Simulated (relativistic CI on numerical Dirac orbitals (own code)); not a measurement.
# Inner-shell lines of Gd34+

Calculated at this level of theory: Dirac-Coulomb-Breit CI, KLI orbitals optimised for each configuration, QED by a radiative potential, unscaled Slater integrals (own radial code, finite nucleus).

Configurations in the expansion (outside the closed core [Ar]): 3d¹⁰4s², 3d⁹4s²4p, 3d⁹4s²4f, 3d⁹4s²5p, 3d⁹4s4p², 3d¹⁰4s4p, 3d⁹4s4p4f. Levels of other configurations are missing.

The table holds the strongest lines. The upper levels have an inner-shell vacancy. Auger decay, open to those above the ionisation limit, is not computed, and radiative decays to configurations outside the model are missing too. Absolute energies can be off by a few tenths of a per cent, so close lines can change order. LS names give the leading component, which can be well under half, for lower levels too. Brackets number the levels in order of energy.

| E (eV) | Upper | Lower | A (s⁻¹) | gA (s⁻¹) |
| --- | --- | --- | --- | --- |
| 1386.22 | 3d⁹4s4p4f ³D3 [208] | 3d¹⁰4s4p ³P°2 [4] | 4.34e+12 | 3.04e+13 |
| 1390.24 | 3d⁹4s4p4f ³D2 [214] | 3d¹⁰4s4p ³P°2 [4] | 1.25e+13 | 6.27e+13 |
| 1390.75 | 3d⁹4s4p4f ⁵D0 [137] | 3d¹⁰4s4p ³P°1 [3] | 2.97e+13 | 2.97e+13 |
| 1391.82 | 3d⁹4s4p4f ⁵F2 [138] | 3d¹⁰4s4p ³P°1 [3] | 2.59e+13 | 1.29e+14 |
| 1391.99 | 3d⁹4s4p4f ³D1 [139] | 3d¹⁰4s4p ³P°1 [3] | 2.84e+13 | 8.51e+13 |
| 1392.00 | 3d⁹4s4p4f ³D2 [218] | 3d¹⁰4s4p ³P°2 [4] | 7.66e+12 | 3.83e+13 |
| 1392.21 | 3d⁹4s4p4f ³D1 [134] | 3d¹⁰4s4p ³P°0 [2] | 2.47e+13 | 7.40e+13 |
| 1392.34 | 3d⁹4s4p4f ³D1 [260] | 3d¹⁰4s4p ¹P°1 [5] | 2.27e+13 | 6.81e+13 |
| 1392.88 | 3d⁹4s4p4f ³F2 [262] | 3d¹⁰4s4p ¹P°1 [5] | 2.31e+13 | 1.15e+14 |
| 1393.44 | 3d⁹4s²4f ³D°1 [85] | 3d¹⁰4s² ¹S0 [1] | 3.00e+13 | 9.01e+13 |
| 1394.02 | 3d⁹4s4p4f ¹F3 [226] | 3d¹⁰4s4p ³P°2 [4] | 2.02e+13 | 1.41e+14 |
| 1394.94 | 3d⁹4s4p4f ³P1 [228] | 3d¹⁰4s4p ³P°2 [4] | 1.34e+13 | 4.02e+13 |
| 1395.93 | 3d⁹4s4p4f ³P0 [271] | 3d¹⁰4s4p ¹P°1 [5] | 3.07e+13 | 3.07e+13 |
| 1411.48 | 3d⁹4s4p4f ³D3 [267] | 3d¹⁰4s4p ³P°2 [4] | 5.19e+12 | 3.63e+13 |
| 1427.10 | 3d⁹4s4p4f ¹D2 [294] | 3d¹⁰4s4p ³P°2 [4] | 1.09e+13 | 5.45e+13 |
| 1430.73 | 3d⁹4s4p4f ³D2 [214] | 3d¹⁰4s4p ³P°1 [3] | 1.03e+13 | 5.17e+13 |
| 1431.64 | 3d⁹4s4p4f ³G3 [304] | 3d¹⁰4s4p ³P°2 [4] | 6.96e+12 | 4.87e+13 |
| 1432.49 | 3d⁹4s4p4f ³D2 [218] | 3d¹⁰4s4p ³P°1 [3] | 3.49e+13 | 1.75e+14 |
| 1432.64 | 3d⁹4s4p4f ³D1 [210] | 3d¹⁰4s4p ³P°0 [2] | 1.60e+14 | 4.80e+14 |
| 1432.99 | 3d⁹4s4p4f ³D2 [219] | 3d¹⁰4s4p ³P°1 [3] | 1.33e+14 | 6.64e+14 |
| 1433.13 | 3d⁹4s4p4f ³P0 [220] | 3d¹⁰4s4p ³P°1 [3] | 1.52e+14 | 1.52e+14 |
| 1433.38 | 3d⁹4s4p4f ³P2 [306] | 3d¹⁰4s4p ³P°2 [4] | 1.61e+14 | 8.05e+14 |
| 1433.65 | 3d⁹4s4p4f ³D1 [222] | 3d¹⁰4s4p ³P°1 [3] | 1.44e+14 | 4.33e+14 |
| 1433.78 | 3d⁹4s4p4f ³P0 [224] | 3d¹⁰4s4p ³P°1 [3] | 3.39e+13 | 3.39e+13 |
| 1433.97 | 3d⁹4s4p4f ³D1 [225] | 3d¹⁰4s4p ³P°1 [3] | 1.72e+13 | 5.17e+13 |
| 1433.98 | 3d⁹4s4p4f ¹P1 [317] | 3d¹⁰4s4p ¹P°1 [5] | 1.92e+14 | 5.75e+14 |
| 1434.53 | 3d⁹4s4p4f ¹D2 [318] | 3d¹⁰4s4p ¹P°1 [5] | 1.76e+14 | 8.78e+14 |
| 1434.53 | 3d⁹4s4p4f ³D1 [211] | 3d¹⁰4s4p ³P°0 [2] | 1.45e+13 | 4.34e+13 |
| 1434.56 | 3d⁹4s4p4f ³S1 [310] | 3d¹⁰4s4p ³P°2 [4] | 1.87e+14 | 5.62e+14 |
| 1434.59 | 3d⁹4s4p4f ³G3 [311] | 3d¹⁰4s4p ³P°2 [4] | 1.46e+13 | 1.02e+14 |
| 1434.88 | 3d⁹4s²4f ¹P°1 [94] | 3d¹⁰4s² ¹S0 [1] | 1.87e+14 | 5.62e+14 |
| 1435.26 | 3d⁹4s4p4f ³D3 [312] | 3d¹⁰4s4p ³P°2 [4] | 1.54e+14 | 1.08e+15 |
| 1435.42 | 3d⁹4s4p4f ³P1 [228] | 3d¹⁰4s4p ³P°1 [3] | 1.33e+13 | 4.00e+13 |
| 1436.32 | 3d⁹4s4p4f ³D2 [315] | 3d¹⁰4s4p ³P°2 [4] | 1.19e+13 | 5.93e+13 |
| 1437.04 | 3d⁹4s4p4f ¹S0 [319] | 3d¹⁰4s4p ¹P°1 [5] | 2.01e+14 | 2.01e+14 |

Timing: the calculation behind this needed 0.73 s on one thread (processor not recorded).
